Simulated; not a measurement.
Polarisability of neutral polonium, [Hg] 6p4, at imaginary frequency. Method: scalar-relativistic Kohn-Sham, exchange-only LDA, spin-unpolarised, spherical densities, finite nucleus; Fermi nuclear charge, rms radius 5.5628 fm; computed with a radial shooting solver on a logarithmic mesh with Libxc functionals. Response by self-consistent Sternheimer equations with the Hartree and adiabatic exchange-only LDA kernel, the relativistic mass of each level held fixed and spin-orbit coupling left out.

w (hartree)  alpha1(iw) (bohr^3)
0.00266                    54.24
0.0143                     54.07
0.0360                     53.15
0.0697                     50.48
0.118                      45.11
0.186                      37.22
0.280                      28.23
0.413                      19.81
0.605                      13.00
0.892                      8.078
1.35                       4.791
2.12                       2.658
3.59                       1.279
6.94                      0.4683
17.5                      0.1087

Static values: alpha1 = 54.24 bohr^3 (8.038 angstrom^3; uncoupled 86.78). Recommended static value: 44 bohr^3 (Schwerdtfeger and Nagle, 2023 table).

Beside tabulated values, note that spin-unpolarised runs miss the spin-polarisation part of the exchange energy of open shells.

The calculation behind this took 0.81 s (wall time) on one thread (processor not recorded).
